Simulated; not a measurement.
Ideal-gas functions of CH5CuOS, SMILES `C[S][Cu-][OH2+]` at 298.15 K and 1 bar, from a frequency run at PBE0-D4/def2-TZVP.

Molar mass 128.66 g/mol, point group Cs (symmetry number 1), electronic degeneracy 1, moments of inertia 33.746, 299.491, 327.638 u Å². Harmonic wavenumbers (cm⁻¹, unscaled): 83, 84, 101, 129, 179, 320, 409, 426, 561, 724, 951, 967, 1338, 1471, 1478, 1623, 3050, 3130, 3134, 3816, 3911.

Use S(trans) = R[1.5 ln M + 2.5 ln T − 1.1517]; rotational temperatures θ = 24.2544 K / I; S(rot) = R[ln(√π/σ · √(T³/θAθBθC)) + 1.5]; for each mode x = 1.438777 ν̃/T, S = R[x/(eˣ − 1) − ln(1 − e⁻ˣ)] and H = RT x/(eˣ − 1); 1 cm⁻¹ = 0.0119627 kJ/mol; R = 8.31446 J/(mol·K).

Question: By hand: the entropy, in J/(mol·K).

Answer: Translation 169.4. Rotation: θ = 0.7187, 0.081, 0.074 K, giving 110.9. Vibration, mode by mode: 15.98, 15.88, 14.37, 12.39, 9.79, 5.48, 3.89, 3.65, 2.18, 1.17, 0.48, 0.45, 0.10, 0.06, 0.05, 0.03, 0.00, 0.00, 0.00, 0.00, 0.00, in all 85.9. Electronic 0.0. Sum 366.2 J/(mol·K).

Question: By hand: H − E and G − E in kJ/mol, counted from the electronic energy.

Answer: Zero-point energy ½ × 27885 × 0.0119627 = 166.8; thermal vibration 12.9; translation, rotation and pV give 4 RT = 9.9. H − E = 189.6 kJ/mol, and G − E = 189.6 − 298.15 × 366.2/1000 = 80.4 kJ/mol.

Vibration gives 23 % of the entropy, 58.6 J/(mol·K) of it from the modes under 150 cm⁻¹: soft modes count most, and the harmonic formula is weakest for them. The sum counts one conformer and one mirror image; others add a mixing term.

Wall-clock times of runs on this molecule (9 atoms): PBE0-D4/def2-TZVP relaxation, 20 s; PBE0-D4/def2-TZVP vibrational analysis, 1.9 min. They ran on 4 threads of Arm Neoverse V2. The hosts were shared, and the program was a development build.
